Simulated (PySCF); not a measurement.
PySCF was given this input:
```python
from pyscf import gto, scf, dft

mol = gto.Mole()
mol.atom = '''
    S     0.00000000    0.00000000    0.00000000
'''
mol.basis = 'pcseg-1'
mol.spin = 2
mol.verbose = 4
mol.build()

mf = dft.UKS(mol)
mf.xc = 'pbe'
mf.kernel()
```

Task: What is the computed <S^2> (PBE/pcseg-1 in PySCF)?

Result: 2.002

Task: What is the computed number of basis functions (PBE/pcseg-1)?

Result: 18

These values belong to the state on which the SCF converged, which isn't shown to be the lowest.
